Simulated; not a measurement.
Dispersion coefficients C6 (hartree bohr^6) between ground-configuration atoms and ions, from the Casimir-Polder integral (3/pi) of alpha_A(iw) alpha_B(iw). Method: scalar-relativistic Kohn-Sham, exchange-only LDA, spin-polarised, spherical densities, finite nucleus; open shells are filled with parallel spins first (spin-orbit coupling, left out, can overturn this in heavy ions); Fermi nuclear charge, rms radius of each element as measured or else 0.836 A^(1/3) + 0.57 fm; computed with a radial shooting solver on a logarithmic mesh with Libxc functionals. Response by self-consistent Sternheimer equations with the Hartree and adiabatic exchange-only LDA kernel, the relativistic mass of each level held fixed and spin-orbit coupling left out. For heavy and open-shell atoms this level of theory can miss by tens of per cent.

\begin{tabular}{lrrrr}
C6 & Nb3+ & Ru+ & Bk+ & Rf+ \\ \hline
Nb3+ & 27.78 &  &  &  \\
Ru+ & 55.22 & 115.8 &  &  \\
Bk+ & 104.6 & 233.1 & 512.1 &  \\
Rf+ & 105.9 & 232.9 & 496.9 & 489.0 \\
\end{tabular}

Static polarisabilities (bohr^3): Nb3+ ([Kr] 4d2) 6.390, Ru+ ([Kr] 4d7) 17.98, Bk+ ([Rn] 5f9 7s1) 55.50, Rf+ ([Rn] 5f14 6d1 7s2) 46.49. The combination rule 2 Ca Cb / ((alpha_b/alpha_a) Ca + (alpha_a/alpha_b) Cb) gives 226.6 for Ru+-Bk+, against 233.1 from the integral.

Cost: 4 timed runs behind this took 1.8 to 4.6 s of wall time each, on one thread (processor not recorded).
